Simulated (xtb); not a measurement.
xtb input (GFN1-xTB):

```bash
xtb mol.xyz --gfn 1 --sp --chrg 0 --uhf 1
```
mol.xyz:
```
8

C     -1.57917464     0.14857349    -0.08929637
C     -0.27344075    -0.45258751    -0.46410507
N      0.85890302    -0.02120900     0.10449428
C      1.84024213     0.38058842     0.62392539
H     -1.59476944     1.22313460    -0.30006660
H     -1.77426594     0.03353029     0.98205094
H     -2.38906761    -0.32425806    -0.64181266
H     -0.17997858    -1.24339010    -1.19477523
```

End of the output:

```
         :::::::::::::::::::::::::::::::::::::::::::::::::::::
         ::                     SUMMARY                     ::
         :::::::::::::::::::::::::::::::::::::::::::::::::::::
         :: total energy             -11.533606632432 Eh    ::
         :: gradient norm              0.016486666639 Eh/a0 ::
         :: HOMO-LUMO gap              3.682338162630 eV    ::
         ::.................................................::
         :: SCC energy               -11.715421761365 Eh    ::
         :: -> electrostatic           0.006347751075 Eh    ::
         :: repulsion energy           0.183927067193 Eh    ::
         :: dispersion energy         -0.002111938260 Eh    ::
         :: halogen bond corr.         0.000000000000 Eh    ::
         :: add. restraining           0.000000000000 Eh    ::
         :: total charge              -0.000000000000 e     ::
         :::::::::::::::::::::::::::::::::::::::::::::::::::::

           -------------------------------------------------
          |                Property Printout                |
           -------------------------------------------------

    * Orbital Energies and Occupations

         #    Occupation            Energy/Eh            Energy/eV
      -------------------------------------------------------------
         1        2.0000           -0.7736134             -21.0511
         2        2.0000           -0.6631791             -18.0460
         3        2.0000           -0.6331459             -17.2288
         4        2.0000           -0.5841797             -15.8963
         5        2.0000           -0.5497339             -14.9590
         6        2.0000           -0.5494907             -14.9524
         7        2.0000           -0.5211869             -14.1822
         8        2.0000           -0.5041058             -13.7174
         9        2.0000           -0.4673633             -12.7176
        10        2.0000           -0.4084315             -11.1140
        11        1.0000           -0.3543075              -9.6412 (HOMO)
        12                         -0.2189841              -5.9589 (LUMO)
        13                         -0.1866110              -5.0779
        14                         -0.1424141              -3.8753
        15                         -0.1105579              -3.0084
        16                         -0.0760823              -2.0703
        17                         -0.0737117              -2.0058
Note: The following floating-point exceptions are signalling: IEEE_DENORMAL
normal termination of xtb
        18                          0.1284257               3.4946
        19                          0.2007400               5.4624
        20                          0.2430838               6.6146
        21                          0.3096286               8.4254
        22                          0.3998371              10.8801
       ...                                ...                  ...
        24                          0.9826062              26.7381
      -------------------------------------------------------------
                  HL-Gap            0.1353234 Eh            3.6823 eV
             Fermi-level           -0.3340076 Eh           -9.0888 eV

  Mulliken/CM5 charges         n(s)   n(p)   n(d)
     1C    -0.07998 -0.22014   1.006  3.074  0.000
     2C     0.08397  0.09940   1.020  2.896  0.000
     3N    -0.12871 -0.33823   1.449  3.680  0.000
     4C    -0.05965  0.05082   1.560  2.500  0.000
     5H     0.05231  0.10542   0.948  0.000  0.000
     6H     0.05227  0.10542   0.948  0.000  0.000
     7H     0.03711  0.08932   0.963  0.000  0.000
     8H     0.04268  0.10799   0.957  0.000  0.000

Wiberg/Mayer (AO) data.
largest (>0.10) Wiberg bond orders for each atom

 ---------------------------------------------------------------------------
     #   Z sym  total        # sym  WBO       # sym  WBO       # sym  WBO
 ---------------------------------------------------------------------------
     1   6 C    3.997 --     2 C    1.052     7 H    0.987     6 H    0.959
                             5 H    0.959
     2   6 C    3.543 --     3 N    1.243     1 C    1.052     8 H    0.966
                             4 C    0.235
     3   7 N    3.606 --     4 C    2.337     2 C    1.243
     4   6 C    2.645 --     3 N    2.337     2 C    0.235
     5   1 H    1.005 --     1 C    0.959
     6   1 H    1.005 --     1 C    0.959
     7   1 H    1.006 --     1 C    0.987
     8   1 H    1.002 --     2 C    0.966
 ---------------------------------------------------------------------------

Topologies differ in total number of bonds
Writing topology from bond orders to xtbtopo.mol

 dipole moment from electron density (au)
     X       Y       Z
  -1.2757  -0.3488  -0.5134  total (Debye):    3.606

           -------------------------------------------------
          | TOTAL ENERGY              -11.533606632432 Eh   |
          | GRADIENT NORM               0.016486666639 Eh/α |
          | HOMO-LUMO GAP               3.682338162630 eV   |
           -------------------------------------------------

------------------------------------------------------------------------
------------------------------------------------------------------------
 total:
 SCF:
```
